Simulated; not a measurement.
Reactions of CH$_{10}$AlNSi$_{2}$, SMILES `[NH2][Al]([SiH3])[CH2][SiH3]`.

Computed with an electronic-structure code on PBE0-D4/def2-TZVP structures; ΔE is electronic, products minus reactants. CBS: MP2 limit from def2 TZ/QZ plus the TZ coupled-cluster correction, frozen cores. This one scheme is used for every species, atoms too. DFT in def2-TZVPP. B3LYP here is the variant with VWN-RPA as its local correlation; programs differ in this. Open shells (•) are unrestricted, without spin–orbit coupling. Spin–orbit coupling would lower the free atoms: a little for Al, C, Si. For Ga, Ge, Sc outer-core shells are correlated without core-valence functions, so the limit isn't a true one: a few kJ/mol of doubt a bond, and 10 to 20 or more in all where bonds break to atoms. Scalar relativity is left out up to krypton. One conformer a species, not always the lowest.

| reaction | CCSD(T)/CBS(def2) (eV) |
| --- | --- |
| `[NH2][Al]([SiH3])[CH2][SiH3]` + H₂O → `[NH2][Al]([OH])[SiH3]` + `C[SiH3]` | -1.25 |
| `[NH2][Al]([SiH3])[CH2][SiH3]` + `C1=NC1` → `[SiH3]C1C=N1` + `[NH2][AlH][CH2][SiH3]` | 0.19 |
| `[NH2][Al]([SiH3])[CH2][SiH3]` + `[NH2][Sc]([OH])[OH]` → `[NH2][Sc]([OH])[O][SiH3]` + `[NH2][AlH][CH2][SiH3]` | ? |
| `[NH2][Al]([SiH3])[CH2][SiH3]` → `[NH2][AlH][CH2][SiH3]` + `[SiH2]` | 2.54 |
| `[NH2][Al]([SiH3])[CH2][SiH3]` → `C[SiH]([SiH3])[NH][AlH2]` | -0.32 |
| `[NH2][Al]([SiH3])[CH2][SiH3]` + `[OH][GaH2]` → `[SiH3][O][GaH2]` + `[NH2][AlH][CH2][SiH3]` | -0.94 |
| `[NH2][Al]([SiH3])[CH2][SiH3]` → Al• + C• + 10 H• + N• + 2 Si• | ? |
| `[NH2][Al]([SiH3])[CH2][SiH3]` + `O[SiH2][GeH2][F]` → `[NH2][Al]([OH])[CH2][SiH3]` + `[F][GeH2][SiH2][SiH3]` | -0.60 |
| `[NH2][Al]([SiH3])[CH2][SiH3]` + H₂ → `[NH2][AlH][SiH3]` + `C[SiH3]` | -0.04 |
| `[NH2][Al]([SiH3])[CH2][SiH3]` + `O[SiH3]` → `[NH2][Al]([SiH3])[SiH2]O` + `C[SiH3]` | ? |

(1) Fill in the missing values. (Best estimate.)

Largest T1 diagnostic: 0.018, for Al•.

## Answers

(1) The calculation gave: `[NH2][Al]([SiH3])[CH2][SiH3]` + `[NH2][Sc]([OH])[OH]` → `[NH2][Sc]([OH])[O][SiH3]` + `[NH2][AlH][CH2][SiH3]`: -1.09 eV; `[NH2][Al]([SiH3])[CH2][SiH3]` → Al• + C• + 10 H• + N• + 2 Si•: +50.07 eV; `[NH2][Al]([SiH3])[CH2][SiH3]` + `O[SiH3]` → `[NH2][Al]([SiH3])[SiH2]O` + `C[SiH3]`: +0.22 eV.

Wall times of runs on species here (2 to 15 atoms): PBE0-D4/def2-TZVPP single point (20 runs), 0.05 to 4.8 s each on 2 to 4 threads, plus one NVIDIA H100 GPU for 3 of the runs; CCSD(T)/def2-TZVPP single point (20 runs), 0.1 s to 5 min each on 2 to 4 threads, plus one NVIDIA H100 GPU for 3 of the runs; PBE0-D4/def2-TZVP relaxation (20 runs), 0.15 s to 1.9 min each on 2 to 4 threads, plus one NVIDIA H100 GPU for 3 of the runs; PBE0-D4/def2-TZVP vibrational analysis (16 runs), 0.15 s to 4 min each on 2 to 4 threads, plus one NVIDIA H100 GPU for one of the runs. They ran on various AMD EPYC and Arm Neoverse processors (where recorded). Some hosts and some GPUs were shared with other jobs. The program was a development build.
